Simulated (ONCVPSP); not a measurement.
## Th (Z = 90): one change to an ONCV potential, before and after

```
Element                 : thorium (Th)
Generator               : ONCVPSP 4.0.1
Type                    : optimised norm-conserving Vanderbilt (ONCV)
Functional              : LDA (Perdew-Wang 92)
Relativity              : fully relativistic
Frozen core             : [Xe] 4f14 5d10
Valence charge          : 12
Reference configuration : 6s2 6p6 6d2 7s2
Partial waves           : 6s+7s: rc 2.80 bohr, ncon 3, nbas 8, qcut 4 1/bohr, 3 projectors, debl 1.7 Ha; 6p: rc 2.20 bohr, ncon 4, nbas 8, qcut 4.2 1/bohr, 2 projectors, debl 2 Ha; 6d: rc 2.60 bohr, ncon 3, nbas 7, qcut 4.1 1/bohr, 2 projectors, debl 2.4 Ha; f scattering state at 0.07 Ha: rc 2.75 bohr, ncon 3, nbas 7, qcut 3.6 1/bohr, 2 projectors, debl 3.5 Ha
Local potential         : polynomial inside 2.00 bohr (lpopt 3, dvloc0 0 Ha)
Core correction         : Teter function, fcfact 1.75, rcfact 1.5
```

Open shells are filled in proportion to 2j + 1.

In the f channel the program set the typed energies aside and used -0.131, 3.369 Ha (j = l + 1/2; the other j can differ).

All-electron outer shells of the reference configuration (LDA (PZ), scalar-relativistic, ld1.x):

```csv
shell,level (eV),outermost node (bohr),outermost maximum (bohr)
6s,-46.16,0.81,1.40
6p,-23.48,0.92,1.67
7s,-4.57,1.82,3.49
6d,-3.21,1.13,2.43
```

Change: core correction Teter function, fcfact 1.75, rcfact 2.06.

Cutoffs: the cutoffs (Ha) at which the residual kinetic energy of the hardest occupied pseudo-wave falls to 1 and 0.1 mHa per electron; they do not see the model core or the augmentation charge, which bear on the density cutoff. Errors are all-electron minus pseudo energies relative to the spin-unpolarised reference configuration.

Task: How do hardness, ghosts and transferability respond?

Result: The potential gets neither clearly harder nor softer (9.4 Ha and 37 Ha → 9.4 Ha and 37 Ha); both files keep a bound ghost (f); of the 4 tests that both files solve, the error grows in 4 and shrinks in 0 by more than 15 % and 0.3 meV (median size 7.5 → 33.5 meV). A model core, the more so a compact one, raises the density cutoff, which this test does not measure.

```tsv
quantity	base	changed
cutoff, loose	9.4 Ha	9.4 Ha
cutoff, tight	37 Ha	37 Ha
bound ghosts	f7/2, f5/2	f7/2, f5/2
GHOST(+) flags under 300 eV	s at 114.2 eV	s at 114.2 eV
error for 6s2 6p6 6d2 7s1, meV [ΔE 7.09 eV]	-2.4	-7.9
error for 6s2 6p6 6d2 7s0, meV [ΔE 19.55 eV]	-15	-55
error for 6s2 6p6 6d1 7s0, meV [ΔE 38.53 eV]	-7.5	-155
error for 6s2 6p6 6d3 7s1, meV [ΔE 1.46 eV]	-7.5	-12
s: phases at 2.83 bohr within 0.05 rad from the reference energy up to (Ha; the scan ends near 5)	3.3	3.3
p3/2: phases at 2.23 bohr within 0.05 rad from the reference energy up to (Ha; the scan ends near 5)	2.6	2.6
p1/2: phases at 2.23 bohr within 0.05 rad from the reference energy up to (Ha; the scan ends near 5)	to the end of the scan	to the end of the scan
d5/2: phases at 2.64 bohr within 0.05 rad from the reference energy up to (Ha; the scan ends near 5)	4.9	4.9
d3/2: phases at 2.64 bohr within 0.05 rad from the reference energy up to (Ha; the scan ends near 5)	to the end of the scan	to the end of the scan
f7/2: phases at 2.78 bohr within 0.05 rad from the reference energy up to (Ha; the scan ends near 5)	-0.1	-0.1
f5/2: phases at 2.78 bohr within 0.05 rad from the reference energy up to (Ha; the scan ends near 5)	-0.1	-0.1
rms error of d²Exc/dni dnj with the model core, mHa	4.14	2.27
```

Base: The cutoffs count occupied waves only; projector 2 of the f channel, the hardest unoccupied one, needs 94 Ha at the loose tolerance. Changed file: The cutoffs count occupied waves only; projector 2 of the f channel, the hardest unoccupied one, needs 94 Ha at the loose tolerance. A true bound ghost makes a file unfit for plane-wave use even where its test errors are small: the radial tests pick states by their node count and pass the ghost by.

Cost: two timed runs behind this needed 10 s of wall time each, on one thread (processor not recorded).
